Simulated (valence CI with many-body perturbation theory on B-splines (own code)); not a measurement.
Results of a calculation; reference values are marked as such.
# Rn15+: what the settings do

Method: configuration interaction combined with many-body perturbation theory (CI+MBPT): three valence electrons over a frozen Dirac-Fock core [Xe] 4f14, radial functions for each j: 6 s, 6 p, 5 d, 5 f, 1 g, with the one-electron correlation potential Σ1 (screened to all orders), the two-electron term Σ2, the three-electron term Σ3, Breit, model QED; selected single and double excitations, second order for the rest, scaled by the run's own slope (own B-spline code, finite nucleus).

No measured spectrum was set against this ion. As an estimate, terms of the open shell hold to 2 to 4 % of their energy, and close levels can change places. The list stops below the first excitations out of the core. Only levels of the ground parity were solved; by the run's estimate the other parity begins above the list, which can be wrong where configurations are misplaced.

The reference run has the lowest level (5d3/2^3) J=3/2 and an ionisation energy of 318.269 eV. Its largest variational space holds 3178 state functions.

Levels are named by their leading jj configuration (3d3/2^4 stands for four electrons in 3d with j = 3/2), which in mixed levels can hold well under half, so a name can repeat and another be missing. Letters in brackets count levels of one name in rising energy.

Changed runs:
A. averaging of valence orbitals over low configurations on → off; box radius (bohr) 11.778 → 10.88
B. highest l with Σ1, explicit Σ2 and valence Breit (higher l get mean screening factors) 3 → 0; box radius (bohr) 11.778 → 3.81
C. Breit term on → off; QED terms on → off; highest l in the core sums 6 → 5
D. correlating orbitals by l 3 3 3 3 1 → 2 2 1 1 0; natural orbitals for correlation on → off (bad on purpose)

Excitation energies of the reference run in cm⁻¹, and shifts in cm⁻¹:

```csv
Level,Reference,A,B,C,D
(5d3/2^2 5d5/2) J=5/2 [a],35880,+25,-961,+695,-378
(5d3/2^2 5d5/2) J=3/2,46040,+1.0,-688,+621,+180
(5d3/2^2 5d5/2) J=7/2,49473,+16,-393,+798,+76
(5d3/2^2 5d5/2) J=9/2,52152,+12,+402,+776,+414
(5d3/2^2 5d5/2) J=1/2,52813,-4.3,-559,+663,+320
(5d3/2^2 5d5/2) J=5/2 [b],79295,-17,-683,+848,+556
(5d3/2 5d5/2^2) J=7/2 [a],86751,+20,-1607,+1362,+43
(5d3/2 5d5/2^2) J=9/2,91923,+26,-1126,+1467,+89
(5d3/2 5d5/2^2) J=3/2 [a],98913,+0.5,-2389,+1349,+244
(5d3/2 5d5/2^2) J=1/2,102612,-13,-2314,+1374,+608
(5d3/2 5d5/2^2) J=11/2,106536,+16,+202,+1500,+806
(5d3/2 5d5/2^2) J=5/2 [a],108654,-12,-396,+1237,+841
Ionisation energy (eV),318.269,+0.005,-0.051,+0.234,-0.072
```

Timing: 5 timed runs behind this took 21 to 54 s of wall time each (median 48 s), on one thread of Arm Neoverse V2. The hosts were shared, so the times are rough.
